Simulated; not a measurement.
## A barrier at the coupled-cluster level

Start structure (Si₂H₈O₃F₂, closed shell), relaxed at PBE0-D4/def2-TZVP:

```
atom    x (Å)    y (Å)    z (Å)
 Si1  -1.3464   0.4634   0.1142
  O2   0.2396   0.4442  -0.3239
 Si3   1.0553   1.3083  -1.4787
  F4  -1.9860  -0.9860  -0.0152
  F5  -2.0029   1.1872  -1.1702
  H6  -1.7921   1.3674   1.1753
  H7  -0.0085  -1.2719   1.7223
  O8  -0.5721  -0.5219   2.0165
  H9   0.9591  -1.5130  -0.0119
 O10   0.9895  -2.2321   0.6339
 H11   0.7864   2.7585  -1.3248
 H12   2.4962   1.0356  -1.2522
 H13   0.6741   0.8578  -2.8386
 H14   0.0007   0.0631   2.5199
 H15   0.5073  -2.9605   0.2334
```

The step: Si₂H₄OF₂ ([F][SiH]([F])[O][SiH3]) + H₂O + H₂O → SiH₂OF₂ ([OH][SiH]([F])[F]) + SiH₄O ([OH][SiH3]) + H₂O (still joined by a long Si–O bond); bonds formed: Si1–O8, O2–H9, H7–O10; bonds broken: H7–O8, H9–O10; bonds weakened to dative contacts: Si1–O2. Computed with an electronic-structure code (basis: def2-TZVPP and def2-QZVPP); correlated methods freeze the cores. Extrapolation: Hartree–Fock as exp(−7.88 √X), correlation as X^−2.97. Energies below are by CCSD(T) at an estimated basis limit (MP2 extrapolated from triple and quadruple zeta, plus CCSD(T) − MP2 in triple zeta).

Task: What are the electronic barrier and the energy of the step, from the start structure to the end structure? (To be estimated.)

Result: By the calculation: Barrier 0.735 eV; step energy 0.264 eV (uphill); reverse barrier, their difference, 0.471 eV. Barrier and step energy count from the start structure, the reverse barrier from the end structure.

The saddle point: One imaginary mode of 712i cm⁻¹.
```
  pair  start (Å)  saddle (Å)  end (Å)
Si1–O8       2.28        1.80     1.67
 O2–H9       2.11        1.23     0.99
H7–O10       1.76        1.08     0.97
Si1–O2       1.65        1.75     2.05
 H7–O8       0.98        1.37     1.89
H9–O10       0.97        1.18     1.63
```

Zero-point energy (harmonic, PBE0-D4): ZPE is 2.608 eV at the start and 2.522 eV at the saddle, so the barrier goes from 0.735 to 0.649 eV.

T1 diagnostic: at most 0.012.

Labels in which every atom is bracketed show which atoms are joined, not bond orders.

For scale, one of the runs: CCSD(T)/def2-TZVPP, 351 basis functions, launched by `dft run in.yaml --threads 4 --pin off --events-out ev --progress --plain --max-ram 46080MiB --backend cuda --devices 0, --max-vram 37GiB`. Hardware: 4 CPU threads of an AMD EPYC 7R13 and a share of one NVIDIA H100, shared host. Wall time 16 s; peak host memory 0.89 GiB.
